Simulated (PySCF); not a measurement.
Compound: CoCp(CNMe)2, C9H11CoN2 (singlet state).
SMILES: `C[N+]#[C-]->[Co+]1234(<-[C-]#[N+]C)<-[cH]5[cH]->1[cH]->2[cH-]->3[cH]->45`

The closed-shell ground state was solved at several levels (PySCF, density fitting, gas phase, non-relativistic). Isolated species at its PBE0-D3(BJ)/def2-SVP geometry, gas phase.

```tsv
level	basis functions	total energy (Eh)	HOMO (eV)	LUMO (eV)	gap (eV)	dipole (D)
B3LYP/pcSseg-1 (pcSseg-2 on Co)	315	-1841.8540	-4.21	0.27	4.48	4.43
PBE0/pcSseg-1 (pcSseg-2 on Co)	315	-1841.0194	-4.43	0.59	5.02	4.55
B3LYP/def2-SVPD	342	-1841.3766	-4.30	0.10	4.40	4.29
```

**Question.** What might PBE/pcSseg-1 (pcSseg-2 on Co) (315 basis functions) give for the same quantities?

**Answer.** Total energy -1841.0545 Eh, HOMO -3.42 eV, LUMO -1.03 eV, gap 2.39 eV, dipole 3.92 D.

**Question.** Over all these levels, which gives the widest orbital gap and which the narrowest?

**Answer.** PBE0/pcSseg-1 (pcSseg-2 on Co) (global hybrid, 25 % exact exchange) has the widest, 5.02 eV, and PBE/pcSseg-1 (pcSseg-2 on Co) (GGA) the narrowest, 2.39 eV. The two share the basis. From the narrowest to the widest the HOMO moves by -1.01 eV and the LUMO by +1.62 eV.

**Question.** In the pcSseg-1 (pcSseg-2 on Co) basis, how does the gap go with the fixed share of exact exchange?

**Answer.** PBE (0 %) 2.39 eV; B3LYP (20 %) 4.48 eV; PBE0 (25 %) 5.02 eV. Each rise in the share widens the gap here.

**Question.** How far do the dipole and the HOMO energy spread over the levels?

**Answer.** The dipole runs from 3.92 to 4.55 D (mean 4.30 D) and the HOMO from -4.43 to -3.42 eV.

Wall times with 23 atoms in the input: B3LYP/pcSseg-1 Co:pcSseg-2 NMR shielding, 53 s; PBE0/pcSseg-1 Co:pcSseg-2 NMR shielding, 73 s; TDDFT B3LYP/def2-SVPD, 1.9 min; PBE/pcSseg-1 Co:pcSseg-2 NMR shielding, 2 min. They ran on 2 threads of Intel Xeon 6975P-C. Each time covers all that its run computed. The hosts were shared with other jobs, which can slow a run.
